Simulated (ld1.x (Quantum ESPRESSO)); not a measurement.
**Fr: what ld1.x (Quantum ESPRESSO) 7.5 does with a changed input**

Command:

```bash
ld1.x < Fr.in > Fr.out
```

Input:

```
&input
   title='Fr', zed=87., rel=1, dft='PZ', iswitch=3,
   config='[Rn] 6d1 7s0 7p0',
   nld=3, rlderiv=4.55, eminld=-4.0, emaxld=5.0, deld=0.02
 /
 &inputp
   pseudotype=2, tm=.false., rho0=0.001, lloc=-1, rcloc=1.25,
   nlcc=.true., new_core_ps=.true.,
   file_pseudopw='Fr.UPF', file_wfcaegen='ae.wfc', file_wfcncgen='nc.wfc', file_beta='beta', file_chi='chi'
 /
3
6S  1  0   2.00   0.00  1.65  1.65  0.0
6P  2  1   6.00   0.30  2.60  2.60  0.0
6D  3  2   1.00   0.00  4.20  4.20  0.0
 &test
   configts(1)='6s2 6p6 6d1 7s0 7p0'
 /
```

Output:

```
Program LD1 v.7.5

 %%%%%%%%%%%%%%%%%%%%%%%%%%%%%%%%%%%%%%%%%%%%%%%%%%%%%%%%%%%%%%%%%%%%%%%%%%%%%%
     Error in routine ld1_readin (1):
     unbound states must be empty
 %%%%%%%%%%%%%%%%%%%%%%%%%%%%%%%%%%%%%%%%%%%%%%%%%%%%%%%%%%%%%%%%%%%%%%%%%%%%%%

     stopping ...
```

This input was made by a single change from one that runs to its end. What was changed?

The change: an energy typed for the occupied state 6P. The program refuses the input: "ld1_readin: unbound states must be empty".
